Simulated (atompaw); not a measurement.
Pseudopotential generation for Eu: PAW (atompaw), PBE, scalar-relativistic.

atompaw 4.2.0.5 was run on this input:

```
Eu 63
GGA-PBE scalarrelativistic loggrid 2001 logderivrange -5 5 251
6 6 5 4 0 0
6 1 0
5 2 0
4 3 7
0 0 0
c
c
c
c
v
v
c
c
c
v
v
c
c
v
v
3
3.00 2.95 2.60 2.50
n
n
y
1.55
n
y
0.25
n
custom polynom2 7 10 vanderbiltortho besselshape
4 0 ultrasoft
2.30
2.20
2.75
3.00
3.00
3.00
1.45
1.45
PWSCFOUT
UPFDX 0.0125d0 UPFXMIN -7.d0 UPFZMESH 63.d0
END
```

Command:

```bash
atompaw < Eu.input > Eu.log
```

Resulting log (summary file):

```
Completed calculations for Eu (AE)

 Exchange-correlation type: GGA, Perdew-Burke-Ernzerhof

 Radial integration grid is logarithmic
 r0 =   1.0731559E-04 h =   6.7608823E-03   n =      2001 rmax =   8.0000000E+01

 Scalar relativistic calculation

 AEatom converged in  80 iterations
   nz     =  63.00
   delta  =       1.096533283521E-14

 All Electron Orbital energies:
  n  l      occupancy      energy
  1  0      2.0000000E+00 -3.5552369E+03
  2  0      2.0000000E+00 -5.8381155E+02
  3  0      2.0000000E+00 -1.2847026E+02
  4  0      2.0000000E+00 -2.5504126E+01
  5  0      2.0000000E+00 -3.2829143E+00
  6  0      2.0000000E+00 -2.6631596E-01
  2  1      6.0000000E+00 -5.2011919E+02
  3  1      6.0000000E+00 -1.0865212E+02
  4  1      6.0000000E+00 -1.8986348E+01
  5  1      6.0000000E+00 -1.7474244E+00
  6  1      0.0000000E+00 -8.7942254E-02
  3  2      1.0000000E+01 -8.2172163E+01
  4  2      1.0000000E+01 -9.9096481E+00
  5  2      0.0000000E+00 -1.1449601E-01
  4  3      7.0000000E+00 -1.9978215E-01

 Total energy
   Total                    :   -21688.12667885479095

 ---
 Completed calculations for Eu (SC)

 Exchange-correlation type: GGA, Perdew-Burke-Ernzerhof

 Radial integration grid is logarithmic
 r0 =   1.0731559E-04 h =   6.7608823E-03   n =      2001 rmax =   8.0000000E+01

 Scalar relativistic calculation

 SCatom converged in   4 iterations
   nz     =  63.00
   delta  =       8.052536701512E-15

 Valence Electron Orbital energies:
  n  l      occupancy      energy
   5  0      2.0000000E+00 -3.2829143E+00
   6  0      2.0000000E+00 -2.6631596E-01
   5  1      6.0000000E+00 -1.7474244E+00
   6  1      0.0000000E+00 -8.7942257E-02
   5  2      0.0000000E+00 -1.1449601E-01
   4  3      7.0000000E+00 -1.9978215E-01

 Total energy
   Total                    :   -21688.12667885708288
   Valence                  :     -641.96920147841911

 PAW parameters:
       lmax =            3
         rc =    3.0130849334651644
        irc =         1516
   rc_shape =    2.9525850421285567
    rc_vloc =    2.6142584642985862
    rc_core =    2.5103281811220857
   Vloc: Non norm-conserving form with l= 4;e=   0.0000E+00
   Projector type: improved polynomial pseudization + Vanderbilt ortho.
   Bessel compensation charge shape zeroed at   2.9526E+00

 Number of basis functions     8
 No.   n  nodes  l      Energy         Cp coeff         Occ
  1    5    4    0   -0.3282914E+01 -0.3057909E+01  0.2000000E+01
  2    6    5    0   -0.2663160E+00  0.6570640E+01  0.2000000E+01
  3    5    3    1   -0.1747424E+01  0.1689295E+02  0.6000000E+01
  4    6    4    1   -0.8794226E-01 -0.1281603E+03  0.0000000E+00
  5    5    2    2   -0.1144960E+00  0.3508082E+01  0.0000000E+00
  6  999    3    2    0.1550000E+01 -0.1196144E+01  0.0000000E+00
  7    4    0    3   -0.1997822E+00  0.1104697E+03  0.7000000E+01
  8  999    1    3    0.2500000E+00  0.3016409E+03  0.0000000E+00

 Eigenvalues of overlap operator (in the basis of projectors):
    1        9.19761714E-01
    2        2.57686385E+00
    3        3.54578273E+00
    4        4.89177466E+00
    5        3.23120650E+01
    6        6.21514972E+02
    7        1.45478287E+05
    8        1.11953744E+06

 Orbital leakage outside PAW augmentation regions
   orb  is_core?  %out_of_sphere
   1 0    T           0.00
   2 0    T          -0.00
   3 0    T          -0.00
   4 0    T           0.00
   5 0    F           0.42
   6 0    F          80.34
   2 1    T           0.00
   3 1    T           0.00
   4 1    T           0.00
   5 1    F           2.51
   6 1    F          94.95
   3 2    T           0.00
   4 2    T           0.00
   5 2    F          49.23
   4 3    F           1.46

 Summary of PAW energies
   Total valence energy     :   -641.97013036870385
   Smooth energy            :     17.33746644506013
   One center               :   -659.30759681376401
   Smooth kinetic           :     21.29856902838051
   Vloc energy              :     -2.28311535904504
   Smooth exch-corr         :     -5.29899794464088
   One-center xc            :   -478.69111796762166
```

The run took about 30 s on one core of a shared server CPU.
